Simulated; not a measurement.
Reactions of B2FH5Si, SMILES `FBB[SiH3]`.

Gas-phase electronic energies from the program, PBE0-D4/def2-TZVP geometries. CCSD(T)/CBS is the MP2 limit (def2-TZVPP, def2-QZVPP) plus CCSD(T) − MP2 in def2-TZVPP, frozen cores. This one scheme is used for every species, atoms too. DFT in def2-TZVPP. No spin–orbit coupling; open shells (•) take unrestricted orbitals. Spin–orbit coupling would lower the free atoms: a little for B, F, Si. def2 core potentials past Kr. Bonds to I are less sure, by a few kJ/mol each and by 10 to 20 or more in all where they break to atoms, as the def2 sets lack core-valence functions. Each species was taken in one conformer, which may not be the lowest.

| reaction | CCSD(T)/CBS(def2) (kJ/mol) |
| --- | --- |
| `FBB[SiH3]` + `[AlH2][SiH3]` → `[SiH3][BH][AlH][SiH3]` + `BF` | -4 |
| `FBB[SiH3]` + `BN(C)C` → `BN(C)[SiH3]` + `CBBF` | -112 |
| `FBB[SiH3]` → `B[SiH](B)F` | ? |
| `FBB[SiH3]` + `O[SiH3]` → `[SiH3]BO[SiH3]` + `BF` | -149 |
| `FBB[SiH3]` + H₂ → `BB[SiH3]` + H–F | 97 |
| `FBB[SiH3]` + `CC(=N)CI` → `CBBF` + `N=C([SiH3])CI` | -17 |
| `FBB[SiH3]` + H–F → `FBBF` + SiH₄ | -136 |
| `FBB[SiH3]` + `CC` → `CCBB[SiH3]` + H–F | 121 |
| `FBB[SiH3]` + CH₄ → `CBBF` + SiH₄ | ? |
| `FBB[SiH3]` → 2 B• + F• + 5 H• + Si• | ? |

(1) Fill in the missing values. (Estimate.)

Largest T1 diagnostic: 0.015, for `BB[SiH3]`.

## Answers

(1) Computed: `FBB[SiH3]` → `B[SiH](B)F`: +25.6 kJ/mol; `FBB[SiH3]` + CH₄ → `CBBF` + SiH₄: -7.8 kJ/mol; `FBB[SiH3]` → 2 B• + F• + 5 H• + Si•: +2987.7 kJ/mol.

Wall times of runs on species here (2 to 15 atoms): PBE0-D4/def2-TZVPP single point (20 runs), 0.05 to 19 s each; PBE0-D4/def2-TZVP relaxation (20 runs), 0.15 s to 2.3 min each; CCSD(T)/def2-TZVPP single point (20 runs), 0.1 s to 12 min each; PBE0-D4/def2-TZVP vibrational analysis (17 runs), 0.15 s to 7 min each. They ran on 2 to 4 threads of various Arm Neoverse and Intel Xeon processors (where recorded). Some hosts were shared, so the times are rough. The program was a development build.
